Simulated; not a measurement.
Consider the ligand exchange at a B–N bond: `BN(B)CC=C` + `CCO` → `BOCC` + `BNCC=C`.

Isolated molecules relaxed with PBE0-D4/def2-TZVP; ΔE leaves out vibrations. CCSD(T)/CBS adds triple-zeta CCSD(T) − MP2 to the extrapolated MP2 energy (def2 sets, frozen cores). Functionals use def2-TZVPP. B3LYP here is the variant with VWN-RPA as its local correlation; programs differ in this. HSE06 is defined as in plane-wave codes. One conformer a species, not always the lowest.

```csv
level,ΔE (kJ/mol),difference from CCSD(T)/CBS
LDA (SPW92),-60.6,-8.2
PBE-D4,-58.4,-6.0
revPBE-D4,-53.4,-1.0
BLYP-D4,-60.3,-7.9
r2SCAN-D4,-56.9,-4.5
B97M-V,-58.3,-5.9
PBE0-D4,-53.8,-1.4
r2SCANh-D4,-55.5,-3.1
HSE06-D4,-54.1,-1.7
BHLYP-D4,-54.5,-2.1
CAM-B3LYP-D4,-59.9,-7.5
ωB97X-V,-54.6,-2.2
ωB97M-V,-54.3,-1.9
B2PLYP,-60.3,-7.9
PBE-QIDH,-52.5,-0.1
PBE,-63.0,-10.6
revPBE,-65.0,-12.6
BLYP,-70.1,-17.7
r2SCAN,-58.1,-5.7
B3LYP,-65.1,-12.7
r2SCAN0,-55.0,-2.6
HSE06,-57.8,-5.4
BHLYP,-60.2,-7.8
CAM-B3LYP,-64.1,-11.7
LC-ωPBE,-58.8,-6.4
RPA@PBE/def2-TZVPP,-53.9,-1.5
HF/def2-SVP,-61.2,-8.8
MP2/def2-SVP,-65.4,-13.0
CCSD(T)/def2-SVP,-68.6,-16.2
HF/def2-TZVPP,-57.8,-5.4
MP2/def2-TZVPP,-49.9,2.5
SCS-MP2/def2-TZVPP,-52.8,-0.4
CCSD/def2-TZVPP,-53.4,-1.0
CCSD(T)/def2-TZVPP,-53.2,-0.8
HF/def2-QZVPP,-57.9,-5.5
MP2/def2-QZVPP,-49.5,2.9
SCS-MP2/def2-QZVPP,-52.4,0.0
HF/CBS(def2),-57.9,-5.5
MP2/CBS(def2),-49.1,3.3
CCSD/CBS(def2),-52.5,-0.1
CCSD(T)/CBS,-52.4,0
```

Largest T1 diagnostic among the species: 0.013.

From PBE to PBE0 (25 % exact exchange), in def2-TZVPP and without D4, ΔE moves by +5.3 kJ/mol. The D4 term adds +7.4 kJ/mol with B3LYP and +4.0 kJ/mol with PBE0; it sums over pairs of atoms, weighted by their polarisabilities, and B3LYP, whose exchange is more repulsive, gets the larger term.

CCSD(T)/CBS has its own doubt, a few kJ/mol and more with outer-core shells, so smaller differences from it don't rank the levels.

Wall times of runs on species here (9 to 15 atoms): revPBE-D4/def2-TZVPP single point (4 runs), 1.4 to 2.2 s each on 2 to 4 threads; PBE0-D4/def2-TZVPP single point (4 runs), 1.7 to 3.3 s each on 2 to 4 threads; HSE06-D4/def2-TZVPP single point, 3.6 s on 4 threads; CCSD(T)/def2-SVP single point (4 runs), 2 to 10 s each on 2 to 4 threads; wB97M-V/def2-TZVPP single point (4 runs), 6.5 to 12 s each on 2 to 4 threads; PBE0-D4/def2-TZVP vibrational analysis (4 runs), 63 s to 3.9 min each on 2 to 4 threads. The processor was Arm Neoverse V1 (where recorded). Some hosts were shared, and the program was a development build.
